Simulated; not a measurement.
The same molecule with X = B, Al, Ga, In. PBE0-D4/def2-TZVP geometries, multiplicity 1. Each molecule was computed in one conformer, which needn't be the lowest.

Elements past krypton have def2 core potentials. Scalar relativity is left out up to krypton.

```json
{"X": "B", "molecule": "`CSB(SC)SC`", "mean X–S bond length / Å": "1.800", "LUMO energy (PBE0/def2-TZVPP) / eV": "-0.64", "HOMO–LUMO gap (PBE0/def2-TZVPP) / eV": "6.02", "HOMO–LUMO gap (B3LYP/def2-TZVPP) / eV": "5.64"}
{"X": "Al", "molecule": "`C[S][Al]([S]C)[S]C`", "mean X–S bond length / Å": "2.173", "LUMO energy (PBE0/def2-TZVPP) / eV": "-0.43", "HOMO–LUMO gap (PBE0/def2-TZVPP) / eV": "6.53", "HOMO–LUMO gap (B3LYP/def2-TZVPP) / eV": "6.13"}
{"X": "In", "molecule": "`C[S][In]([S]C)[S]C`", "mean X–S bond length / Å": "2.373", "LUMO energy (PBE0/def2-TZVPP) / eV": "-1.26", "HOMO–LUMO gap (PBE0/def2-TZVPP) / eV": "5.57", "HOMO–LUMO gap (B3LYP/def2-TZVPP) / eV": "5.06"}
```

Question: Give the row for X = Ga, `C[S][Ga]([S]C)[S]C`. (Estimate.)

Answer: Computed: 
```
 X              molecule  mean X–S bond length / Å  LUMO energy (PBE0/def2-TZVPP) / eV  HOMO–LUMO gap (PBE0/def2-TZVPP) / eV  HOMO–LUMO gap (B3LYP/def2-TZVPP) / eV
Ga  `C[S][Ga]([S]C)[S]C`                     2.191                               -0.60                                  6.30                                   5.86
```

From B to In the mean X–S bond length rises at each step, by 0.573 Å in all; the LUMO energy (PBE0/def2-TZVPP) isn't monotonic: highest at Al, lowest at In; the HOMO–LUMO gap (PBE0/def2-TZVPP) isn't monotonic: highest at Al, lowest at In; the HOMO–LUMO gap (B3LYP/def2-TZVPP) isn't monotonic: highest at Al, lowest at In. Bonds lengthen as the atom grows down the group.

B3LYP here is the variant with VWN-RPA as its local correlation; programs differ in this.

Positive LUMOs are unbound, so they and the gaps depend on the basis.

Wall times of runs on species here (16 atoms): PBE0-D4/def2-TZVPP single point (4 runs), 6.5 to 18 s each; PBE0-D4/def2-TZVP relaxation (4 runs), 41 s to 1.9 min each; PBE0-D4/def2-TZVP vibrational analysis (3 runs), 2.4 to 5.4 min each. They ran on one NVIDIA H100 GPU, with 2 threads of AMD EPYC 7R13. The hosts and some GPUs were shared with other jobs. The program was a development build.
